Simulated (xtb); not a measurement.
C$_{2}$H$_{6}$BF$_{3}$O, triplet, at the geometry of the source list (a higher spin typed on purpose: for a closed-shell molecule this is an excited state). Base run: GFN2-xTB (xtb).

Input for xtb:
```
$ xtb mol.xyz --gfn 2 --uhf 2 --json

# file mol.xyz
13

B     -0.84490000    -0.56930000     1.19510000
F     -0.12640000     0.22900000     2.01150000
F     -0.59430000    -1.87640000     1.32960000
F     -2.13210000    -0.22540000     1.07980000
C      1.11390000    -0.68050000    -0.54940000
O     -0.21590000    -0.20410000    -0.36920000
C     -0.34680000     1.18180000    -0.66980000
H      1.80810000    -0.16810000     0.12210000
H      1.10740000    -1.74470000    -0.32300000
H      1.40880000    -0.52090000    -1.58830000
H     -0.10490000     1.34040000    -1.72240000
H      0.31000000     1.78400000    -0.03640000
H     -1.38290000     1.45430000    -0.47960000
```

Each row names what was changed in the base input (with any setting that the change needs).

```csv
change,ΔE vs base (kcal/mol),dipole (D),G_solv (kcal/mol),SCF cycles
base,0.000,6.72,-,16
alpb = water,-16.16,10.12,-25.11,12
etemp = 1000,-0.82,6.35,-,14
acc = 30,0.001,6.72,-,12
acc = 0.0001,0.000,6.72,-,26
acc = 0.1,0.000,6.72,-,18
alpb = ch2cl2,-12.05,8.81,-15.10,11
acc = 1000,0.005,6.69,-,10
```

ALPB and GBSA are two models with their own fitted parameters for each solvent, which aren't always the measured dielectric constant.
